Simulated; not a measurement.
Al III, 11 electrons, occupied as [Ne] 3s1 (the NIST ground configuration). Method: Dirac Kohn-Sham, HCTH/407, spin-unpolarised, spherical densities, point nucleus; computed with a radial shooting solver on a logarithmic mesh with Libxc functionals.

Normalised radial functions P(r) = r R(r) (large component), r in bohr:

| r | 2s1/2 | 2p1/2 | 3s1/2 |
|---|---|---|---|
| 0.004947 | 0.1110 | 0.0018 | 0.0333 |
| 0.006289 | 0.1385 | 0.0029 | 0.0416 |
| 0.008059 | 0.1732 | 0.0046 | 0.0520 |
| 0.01033 | 0.2151 | 0.0073 | 0.0646 |
| 0.01313 | 0.2630 | 0.0115 | 0.0790 |
| 0.01682 | 0.3203 | 0.0183 | 0.0961 |
| 0.02139 | 0.3820 | 0.0285 | 0.1147 |
| 0.02741 | 0.4496 | 0.0447 | 0.1349 |
| 0.03512 | 0.5156 | 0.0696 | 0.1545 |
| 0.04464 | 0.5691 | 0.1055 | 0.1703 |
| 0.05721 | 0.6000 | 0.1597 | 0.1791 |
| 0.07331 | 0.5876 | 0.2371 | 0.1745 |
| 0.0932 | 0.5136 | 0.3394 | 0.1510 |
| 0.1194 | 0.3528 | 0.4769 | 0.1006 |
| 0.153 | 0.0950 | 0.6454 | 0.0206 |
| 0.1946 | -0.2383 | 0.8282 | -0.0815 |
| 0.2493 | -0.6303 | 1.0161 | -0.1982 |
| 0.317 | -0.9877 | 1.1635 | -0.2959 |
| 0.4062 | -1.2441 | 1.2389 | -0.3445 |
| 0.5205 | -1.3101 | 1.2026 | -0.3037 |
| 0.6617 | -1.1743 | 1.0548 | -0.1617 |
| 0.8479 | -0.8815 | 0.8127 | 0.0771 |
| 1.087 | -0.5414 | 0.5369 | 0.3574 |
| 1.381 | -0.2711 | 0.3024 | 0.5949 |
| 1.77 | -0.1010 | 0.1344 | 0.7285 |
| 2.268 | -0.0267 | 0.0453 | 0.6981 |
| 2.883 | -0.0048 | 0.0111 | 0.5275 |
| 3.695 | -0.0005 | 0.0017 | 0.3083 |
| 4.697 | 0.0000 | 0.0002 | 0.1302 |
| 6.019 | 0.0000 | 0.0000 | 0.0343 |
| 7.714 | 0.0000 | 0.0000 | 0.0054 |

2s1/2: eigenvalue -129.96 eV, 1 radial node at r = 0.165 bohr, <r> = 0.623 bohr, 90 % of the charge inside 0.983 bohr. 2p1/2: eigenvalue -91.732 eV, 0 radial nodes, <r> = 0.596 bohr, 90 % of the charge inside 1.01 bohr. 3s1/2: eigenvalue -23.630 eV, 2 radial nodes at r = 0.161, 0.789 bohr, <r> = 2.23 bohr, 90 % of the charge inside 3.34 bohr.

Time and hardware: the calculation behind this took 0.13 s (wall time) on one thread (processor not recorded).
